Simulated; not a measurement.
Reaction (hydrogenolysis of a C–S bond): `CBCS` + H₂ → `CBC` + H₂S

Program: an electronic-structure code. Geometries: PBE0-D4/def2-TZVP. ΔE: electronic, gas phase. CCSD(T)/CBS adds triple-zeta CCSD(T) − MP2 to the extrapolated MP2 energy (def2 sets, frozen cores). This one scheme is used for every species. DFT in def2-TZVPP. HSE06 is defined as in plane-wave codes. Each species was taken in one conformer, which may not be the lowest. Close contacts that the SMILES don't draw, and that count in the energies: S···B 2.15 Å in `CBCS`.

`CBCS`:

Cartesian coordinates in Å:
```
C -1.087 -0.849 0.371
B 0.296 -0.134 0.622
C 0.669 1.208 -0.073
S 1.539 -0.029 -1.133
H -1.607 -0.511 -0.531
H -1.744 -0.618 1.219
H -1.007 -1.938 0.335
H 1.031 -0.512 1.493
H -0.051 1.768 -0.664
H 1.432 1.854 0.354
H 0.530 -0.239 -1.993
```

H₂:

Z-matrix (Å, degrees):
```
H
H 1 0.746
```

`CBC`:

```xyz
10

C    -0.433   -1.224   -0.473
B    -0.373    0.044    0.430
C     0.651    1.199    0.221
H    -1.288   -1.063   -1.150
H    -0.672   -2.140    0.072
H     0.443   -1.384   -1.105
H    -1.159    0.135    1.338
H     0.246    2.191    0.436
H     1.151    1.203   -0.750
H     1.433    1.038    0.981
```

H₂S:

```xyz
3

S     0.382   -0.338   -0.352
H    -0.546    0.594   -0.617
H     0.164   -0.256    0.969
```

Problem. Is it downhill or uphill in electronic energy at CCSD(T)/CBS, and by how much? (An estimate is asked.)

Solution. The program gave: Downhill: ΔE = -13.4 kcal/mol.

Problem. What do these levels give: HSE06-D4, PBE-QIDH, CAM-B3LYP, HF/def2-SVP, CCSD/def2-TZVPP, MP2/def2-QZVPP? (Estimate.)

Solution. The program gave: HSE06-D4 -12.2, PBE-QIDH -13.1, CAM-B3LYP -18.3, HF/def2-SVP -27.2, CCSD/def2-TZVPP -16.4, MP2/def2-QZVPP -11.0 kcal/mol.

Largest T1 diagnostic among the species: 0.011.

From PBE to PBE0 (25 % exact exchange), in def2-TZVPP and without D4, ΔE moves by −2.0 kcal/mol. The D4 term adds +3.0 kcal/mol with B3LYP and +1.6 kcal/mol with PBE0; it sums over pairs of atoms, weighted by their polarisabilities, and B3LYP, whose exchange is more repulsive, gets the larger term.

B3LYP here is the variant with VWN-RPA as its local correlation; programs differ in this.

Wall-clock times of runs on species here (2 to 11 atoms): CCSD(T)/def2-SVP single point (4 runs), 0.1 to 6.5 s each; PBE0-D4/def2-TZVPP single point (4 runs), 0.05 to 6.5 s each; HSE06-D4/def2-TZVPP single point, 4.8 s; PBE0-D4/def2-TZVP relaxation (4 runs), 0.15 to 40 s each; MP2/def2-QZVPP single point (2 runs), 23 to 42 s each; PBE0-D4/def2-TZVP vibrational analysis (4 runs), 0.15 s to 3.7 min each. They ran on 2 threads of Arm Neoverse V1 (where recorded). Some hosts were shared, so the times are rough. The program was a development build.
